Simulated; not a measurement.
Minus the highest occupied eigenvalue as an estimate of the ionisation energy, O to O7+. The LB94 potential has the -1/r tail that LDA and GGA lack but no energy functional. Calculated with a radial shooting solver on a logarithmic mesh with Libxc functionals: scalar-relativistic Kohn-Sham, LB94 model potential, spin-polarised, spherical densities, finite nucleus; open shells are filled with parallel spins first; Fermi nuclear charge, rms radius 2.6991 fm.

| species | configuration | HOMO | -e(HOMO) (eV) | <r> (bohr) | IE, NIST (eV) | kind |
|---|---|---|---|---|---|---|
| O | [He] 2s2 2p4 | 2p down | 14.028 | 1.26 | 13.618 | exp. |
| O+ | [He] 2s2 2p3 | 2p up | 33.701 | 1.08 | 35.121 | exp. |
| O2+ | [He] 2s2 2p2 | 2p up | 53.303 | 0.980 | 54.936 | semi-emp. |
| O3+ | [He] 2s2 2p1 | 2p up | 75.467 | 0.901 | 77.414 | exp. |
| O4+ | [He] 2s2 | 2s | 111.38 | 0.934 | 113.90 | exp. |
| O5+ | [He] 2s1 | 2s up | 137.17 | 0.893 | 138.12 | semi-emp. |
| O6+ | [He] | 1s | 724.93 | 0.197 | 739.33 | theory |
| O7+ | 1s1 | 1s up | 853.75 | 0.188 | 871.41 | theory |

Reference values: NIST Atomic Spectra Database (exp. = measured, semi-emp. = semi-empirical, theory = theoretical value adopted there). Open shells are spherical and high-spin; term and fine-structure splittings are not resolved.

Cost: 8 timed runs behind this took 0.03 to 3.5 s of wall time each (median 0.06 s), on one thread (processor not recorded).
